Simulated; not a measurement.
Reaction (ligand exchange at the In–N bond): `C[O][In]([NH2])[NH2]` + H₂S → `C[O][In]([NH2])[SH]` + NH₃

Isolated molecules relaxed with PBE0-D4/def2-TZVP; ΔE leaves out vibrations. CCSD(T)/CBS adds triple-zeta CCSD(T) − MP2 to the extrapolated MP2 energy (def2 sets, frozen cores). This one scheme is used for every species. DFT in def2-TZVPP. HSE06 is defined as in plane-wave codes. Elements past krypton have def2 core potentials. For In outer-core shells are correlated without core-valence functions, which leaves a few kJ/mol of doubt a bond. Each species was taken in one conformer, which may not be the lowest.

`C[O][In]([NH2])[NH2]`:

```xyz
12

C     0.424    0.660    2.057
O     0.375    1.154    0.749
In   -0.137   -0.003   -0.788
N    -0.712   -1.883   -0.326
N    -0.343    0.993   -2.524
H    -0.533    0.236    2.394
H     1.194   -0.116    2.193
H     0.673    1.482    2.738
H    -0.652   -2.573   -1.061
H    -0.293   -2.265    0.511
H    -0.183    0.464   -3.370
H     0.188    1.851   -2.574
```

H₂S:

Z-matrix (Å, degrees):
```
S
H 1 1.341
H 1 1.341 2 92.3
```

`C[O][In]([NH2])[SH]`:

Z-matrix (Å, degrees):
```
C
O 1 1.400
H 1 1.100 2 112.9
H 1 1.096 2 108.6 3 -118.8
H 1 1.100 2 112.9 3 122.4
In 2 1.984 1 122.0 3 -61.6
S 6 2.376 2 117.3 1 0.2
N 6 2.008 2 115.6 1 174.5
H 7 1.344 6 92.2 2 -1.8
H 8 1.010 6 116.4 2 155.1
H 8 1.011 6 114.8 2 25.9
```

NH₃:

Cartesian coordinates in Å:
```
N 0.265 -0.048 -0.082
H -0.197 -0.899 0.214
H 0.225 0.598 0.696
H -0.294 0.349 -0.827
```

Is it downhill or uphill in electronic energy at CCSD(T)/CBS, and by how much? (Best estimate.)

The calculation gave: Downhill: ΔE = -87.0 kJ/mol.

What do these levels give: LDA (SPW92), PBE-D4, r2SCAN0-D4, ωB97M-V, B2PLYP, PBE, HSE06, CCSD(T)/def2-SVP, MP2/def2-TZVPP, CCSD/def2-TZVPP, MP2/def2-QZVPP, MP2/CBS(def2)? (Best estimate.)

The program gave: LDA (SPW92) -89.9, PBE-D4 -92.1, r2SCAN0-D4 -95.7, ωB97M-V -89.2, B2PLYP -87.6, PBE -90.8, HSE06 -93.9, CCSD(T)/def2-SVP -87.0, MP2/def2-TZVPP -88.4, CCSD/def2-TZVPP -85.5, MP2/def2-QZVPP -88.7, MP2/CBS(def2) -89.5 kJ/mol.

Largest T1 diagnostic among the species: 0.015.

In def2-TZVPP, CCSD(T) changes the Hartree–Fock value by +6.6 kJ/mol (the triples alone add −0.4 kJ/mol) and MP2 changes it by +4.2 kJ/mol. Leaving LDA and LC-ωPBE aside and taking each functional with its dispersion term where it has one, the values, not all of them listed here, spread over 9.8 kJ/mol, from r2SCAN0-D4 to CAM-B3LYP-D4.

Wall times of runs on species here (3 to 12 atoms): PBE0-D4/def2-TZVPP single point (4 runs), 0.25 to 8.5 s each on 2 to 4 threads; LC-wPBE/def2-TZVPP single point (3 runs), 0.75 to 6.5 s each on 2 to 4 threads; r2SCAN0-D4/def2-TZVPP single point (4 runs), 0.55 to 12 s each on 2 to 4 threads; wB97M-V/def2-TZVPP single point (4 runs), 0.7 to 27 s each on 2 to 4 threads; MP2/def2-QZVPP single point (2 runs), 29 to 42 s each on 4 threads; CCSD(T)/def2-TZVPP single point (4 runs), 0.3 s to 7.2 min each on 2 to 4 threads. They ran on AMD EPYC 7R13 or Arm Neoverse V1 (where recorded). Some hosts were shared, and the program was a development build.
